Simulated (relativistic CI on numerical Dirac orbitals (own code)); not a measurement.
# Sensitivity of the levels of Lv86+ to α and to the nuclear radius

These numbers are calculated, not measured: Dirac-Coulomb-Breit CI, separate exchange-only KLI orbitals for each configuration, derivatives by finite differences, unscaled Slater integrals, QED left out (own radial code, finite nucleus).

CI space (outside the closed core [Ar] 3d10): 4s2, 4s.4p, 4p2, 4s.4d, 4s.4f, 4d2, 4f2, 4p.4d. Levels of other configurations are missing.

With x = (α/α₀)² − 1 an excitation energy changes as ω = ω₀ + qx; K = 2q/ω₀ is the relative enhancement. Terms are leading LS components, so labels can repeat. The field-shift factor is F = δν/δ⟨r²⟩ for the transition from the lowest level.

Lowest level 4s2 1S_0.

| Level | ω₀ (cm⁻¹) | q (cm⁻¹) | K | F (GHz/fm²) |
| --- | --- | --- | --- | --- |
| 4s.4p 3P°_0 | 1611568 | -67360 | -0.0836 | -131000 |
| 4s.4p 3P°_1 | 1747061 | -25790 | -0.0295 | -132000 |
| 4p2 3P_0 | 3652465 | -5239 | -0.00287 | -264000 |
| 4s.4p 3P°_2 | 11349919 | 1.803e+07 | 3.18 | -179000 |
| 4s.4p 1P°_1 | 11592359 | 1.795e+07 | 3.1 | -178000 |
| 4p2 3P_1 | 13264259 | 1.798e+07 | 2.71 | -311000 |
| 4p2 1D_2 | 13281033 | 1.798e+07 | 2.71 | -305000 |
| 4s.4d 3D_1 | 13928488 | 1.826e+07 | 2.62 | -178000 |
| 4s.4d 3D_2 | 14021633 | 1.825e+07 | 2.6 | -183000 |
| 4s.4d 3D_3 | 15594384 | 2.009e+07 | 2.58 | -177000 |
| 4p.4d 3F°_2 | 15625174 | 1.825e+07 | 2.34 | -311000 |
| 4s.4d 1D_2 | 15721655 | 2.007e+07 | 2.55 | -178000 |
| 4p.4d 3D°_1 | 15905942 | 1.824e+07 | 2.29 | -311000 |
| 4p.4d 3P°_2 | 17445083 | 2.007e+07 | 2.3 | -310000 |
| 4p.4d 3F°_3 | 17457300 | 2.006e+07 | 2.3 | -308000 |
| 4s.4f 3F°_2 | 18137388 | 2.001e+07 | 2.21 | -177000 |
| 4s.4f 3F°_3 | 18168953 | 2.004e+07 | 2.21 | -177000 |
| 4s.4f 3F°_4 | 18669683 | 2.053e+07 | 2.2 | -176000 |
| 4s.4f 1F°_3 | 18752038 | 2.056e+07 | 2.19 | -179000 |
| 4p2 3P_2 | 23019230 | 3.599e+07 | 3.13 | -358000 |
| 4p2 1S_0 | 23153451 | 3.6e+07 | 3.11 | -358000 |
| 4p.4d 3D°_2 | 25469103 | 3.628e+07 | 2.85 | -358000 |
| 4p.4d 3P°_0 | 25520822 | 3.628e+07 | 2.84 | -358000 |

At this charge energies of transitions that change n are usually good to better than 1 %, and those within a shell (Δn = 0) to a few per cent.
